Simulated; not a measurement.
The numbers below are computed, except where a source is named.
Pt I, configuration [Xe] 4f14 5d9 6p1 (not the ground configuration).

Level of theory: scalar-relativistic Kohn-Sham, PBEsol, spin-polarised, spherical densities, finite nucleus; open shells are filled with parallel spins first (spin-orbit coupling, left out, can overturn this in heavy ions); Fermi nuclear charge, rms radius 5.427 fm (a radial shooting solver on a logarithmic mesh with Libxc functionals).

Energy parts (eV):
part                       energy
total                  -500808.11
kinetic                 558199.13
electron-nucleus      -1244249.65
Hartree                 194737.08
exchange-correlation     -9494.67

Orbitals (lengths in bohr, moments of r in powers of bohr; <r^-3> diverges for s and p1/2; r(max) is where P^2 peaks):
orbital  occ.  eigenvalue (eV)       <r^4>  <r^-3>   r(max)
1s up       1        -78370.68   4.525e-07       -  0.01062
1s down     1        -78370.68   4.525e-07       -  0.01062
2s up       1        -13770.63  0.00006665       -  0.06125
2s down     1        -13770.57  0.00006665       -  0.06125
2p up       3        -11940.09  0.00005367   24220  0.05059
2p down     3        -11940.04  0.00005367   24220  0.05059
3s up       1        -3235.933    0.002418       -   0.1727
3s down     1        -3235.906    0.002418       -   0.1727
3p up       3        -2702.577    0.002644    5513   0.1718
3p down     3        -2702.547    0.002643    5513   0.1718
3d up       5        -2122.780    0.002033   690.0   0.1398
3d down     5        -2122.734    0.002033   690.0   0.1398
4s up       1        -696.4780     0.05473       -   0.3899
4s down     1        -696.4157     0.05473       -   0.3900
4p up       3        -521.4702     0.07312    1318   0.4101
4p down     3        -521.4101     0.07310    1318   0.4101
4d up       5        -308.6245      0.1024   143.6   0.4182
4d down     5        -308.5540      0.1023   143.6   0.4182
4f up       7         -72.0966      0.2229   27.13   0.3848
4f down     7         -71.9928      0.2215   27.16   0.3848
5s up       1        -103.9500       1.519       -   0.8691
5s down     1        -103.5233       1.512       -   0.8685
5p up       3         -58.2557       2.928   215.7   0.9782
5p down     3         -57.7267       2.909   216.6   0.9772
5d up       5          -8.3576       23.56   11.63    1.263
5d down     4          -7.6496       22.88   11.78    1.260
6p up       1          -2.0871       965.0   9.069    3.409

The highest occupied level is 6p up at -2.087 eV. The spin density at the nucleus is -4.473 e/bohr^3 (1s -0.136, 2s -0.450, 3s 0.023, 4s 0.487, 5s -4.398). Summed over all electrons, <r^2> = 72.99 bohr^2, which gives a Langevin (diamagnetic) susceptibility term of -57.8 x 10^-6 cm^3/mol. The electron density at the nucleus is 2.113e+06 e/bohr^3 (large components only).

Cost: the run behind this took 0.38 s of wall time on one thread (processor not recorded).
